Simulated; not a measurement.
Task: Name a neutral molecule of Al, C, O, S, Si and H with HOMO–LUMO gap (ωB97M-V/def2-TZVPP) between 9.85 and 10.15 eV and LUMO energy (PBE0/def2-TZVPP) between -0.35 and -0.05 eV (PBE0-D4/def2-TZVP geometry).

Result: `C[SiH](S)[AlH][OH]` (10.01 eV, -0.27 eV). Other molecules can fit too; these were computed, each in one conformer that needn't be the lowest.

Wall time of a run on this molecule: PBE0-D4/def2-TZVP relaxation, 50 s. It ran on 4 threads of Arm Neoverse V2. Shared host; development build.
